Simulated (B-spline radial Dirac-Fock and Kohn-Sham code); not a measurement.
# What relativity does to the binding energies of Md

System: atomic mendelevium, 1s2 2s2 2p6 3s2 3p6 3d10 4s2 4p6 4d10 4f14 5s2 5p6 5d10 5f13 6s2 6p6 7s2.

Both columns are ΔSCF binding energies of the configuration average from a radial finite-basis atomic code: non-relativistic Hartree-Fock with a point nucleus, and Dirac-Fock with a finite nucleus and the Coulomb interaction alone, averaged over the two j levels with weights 2j+1.

```csv
shell,Hartree-Fock (eV),Dirac-Fock (eV),shift (eV),shift (%)
1s,122603.3,146553.6,+23950.27,+19.53
2s,21813.5,28551.9,+6738.40,+30.89
2p,21143.8,23491.3,+2347.51,+11.10
3s,5720.3,7483.3,+1762.92,+30.82
3p,5387.0,6070.3,+683.37,+12.69
3d,4770.5,4741.6,-28.89,-0.61
4s,1541.6,2042.4,+500.78,+32.48
4p,1381.3,1570.1,+188.81,+13.67
4d,1083.2,1073.1,-10.04,-0.93
5s,350.0,481.4,+131.35,+37.53
5p,282.7,326.5,+43.84,+15.51
5d,162.7,155.6,-7.12,-4.37
5f,19.69,8.24,-11.45,-58.14
6s,48.48,70.63,+22.16,+45.70
6p,27.84,31.75,+3.91,+14.06
7s,4.44,5.41,+0.97,+21.81
```

Relativity binds 1s, 2s, 2p, 3s, 3p, 4s, 4p, 5s, 5p, 6s, 6p, 7s more strongly, among those listed most of all 6s in relative terms, and 3d, 4d, 5d, 5f more weakly, because the contracted s and p shells screen the nucleus better.

Values without a named source are computed, but for edge energies of neutral atoms, which are taken from tables.
